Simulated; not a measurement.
`C[N]([SiH3])[GeH3]` + `OB[SiH3]` → `[SiH3]BO[SiH3]` + `C[NH][GeH3]`  (ligand exchange at the Si–N bond)

Isolated molecules relaxed with PBE0-D4/def2-TZVP; ΔE leaves out vibrations. CCSD(T)/CBS is the MP2 limit (def2-TZVPP, def2-QZVPP) plus CCSD(T) − MP2 in def2-TZVPP, frozen cores. Functionals use def2-TZVPP. For Ge outer-core shells are correlated without core-valence functions, which leaves a few kJ/mol of doubt a bond. Scalar relativity is left out up to krypton. Each species was taken in one conformer, which may not be the lowest.

Is it downhill or uphill in electronic energy at CCSD(T)/CBS, and by how much? (Best estimate.)

The calculation gave: Downhill: ΔE = -25.3 kJ/mol.

What do these levels give: PBE-D4, BLYP-D4, r2SCAN0-D4, RPA@PBE/def2-TZVPP, MP2/def2-TZVPP, SCS-MP2/def2-QZVPP? (Estimate.)

The program gave: PBE-D4 -20.2, BLYP-D4 -26.4, r2SCAN0-D4 -26.4, RPA@PBE/def2-TZVPP -23.8, MP2/def2-TZVPP -21.9, SCS-MP2/def2-QZVPP -27.4 kJ/mol.

Largest T1 diagnostic among the species: 0.014.

In def2-TZVPP, CCSD(T) changes the Hartree–Fock value by +19.8 kJ/mol (the triples alone add +2.8 kJ/mol) and MP2 changes it by +21.8 kJ/mol. Leaving LDA and LC-ωPBE aside and taking each functional with its dispersion term where it has one, the values, not all of them listed here, spread over 12.0 kJ/mol, from B2PLYP to revPBE-D4. LDA lies +7.4 kJ/mol from PBE without D4. At CCSD(T), def2-SVP lies +10.5 kJ/mol from the extrapolated value and def2-TZVPP +1.5 kJ/mol.

Wall-clock times of runs on species here (8 to 13 atoms): revPBE-D4/def2-TZVPP single point (4 runs), 1.4 to 11 s each; LC-wPBE/def2-TZVPP single point (3 runs), 1.9 to 14 s each; MP2/def2-QZVPP single point (4 runs), 11 to 84 s each; CCSD(T)/def2-TZVPP single point (4 runs), 23 s to 9.7 min each. They ran on 2 to 4 threads of various AMD EPYC and Arm Neoverse processors (where recorded). Some hosts were shared, so the times are rough. The program was a development build.
